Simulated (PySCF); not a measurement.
Al(H)2(OH)(OMe2) (C2H9AlO2), SMILES COC.[OH][AlH2] (of its parts, which are bonded in the computed structure), neutral, multiplicity 1.

The structure is a stationary point at PBE0-D3(BJ)/def2-SVP. The structure was generated by enumeration; whether it is a known compound was not checked.

Vertical ionisation energy (IE) and electron affinity (EA) in eV. Rows of orbital energies are one-electron estimates. Where ΔSCF, EOM or ADC give a negative EA the extra electron is unbound and the value depends on the basis.

```
level                                         IE     EA
------------------------------------------  ----  -----
−ε(HOMO), −ε(LUMO), PBE0/def2-TZVP (PySCF)  7.14  -0.54
−ε(HOMO), −ε(LUMO), PBE/def2-TZVP (PySCF)   5.82   0.30
```
